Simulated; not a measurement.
Question: The mean radii <r> (bohr) of the occupied orbitals of an atom or ion are listed with their occupations. Method: non-relativistic Kohn-Sham, PBE, spin-polarised, spherical densities, point nucleus; computed with a radial shooting solver on a logarithmic mesh with Libxc functionals.

orbital  occ.      <r>
1s up       1  0.01496
1s down     1  0.01496
2s up       1  0.06238
2s down     1  0.06238
2p up       3  0.05255
2p down     3  0.05255
3s up       1   0.1539
3s down     1   0.1539
3p up       3   0.1456
3p down     3   0.1456
3d up       5   0.1256
3d down     5   0.1256
4s up       1   0.3199
4s down     1   0.3198
4p up       3   0.3173
4p down     3   0.3172
4d up       5   0.3090
4d down     5   0.3088
4f up       7   0.2872
4f down     7   0.2870
5s up       1   0.5895
5s down     1   0.5894
5p up       3   0.5977
5p down     1   0.5977

Name the element and its charge. Open shells, if any, are filled with parallel spins first.

Answer: Z = 101, mendelevium, charge +35: Md35+ in [Kr] 4d10 4f14 5s2 5p4. The 1s radius gives Z: for a bare nucleus <r> = 1.5/Z, 0.01485 bohr for Z = 101, and screening makes it slightly larger (0.01496 here). The occupations add up to 66, and the charge is Z minus that.

Run time: the run behind this took 0.2 s on one thread (processor not recorded).
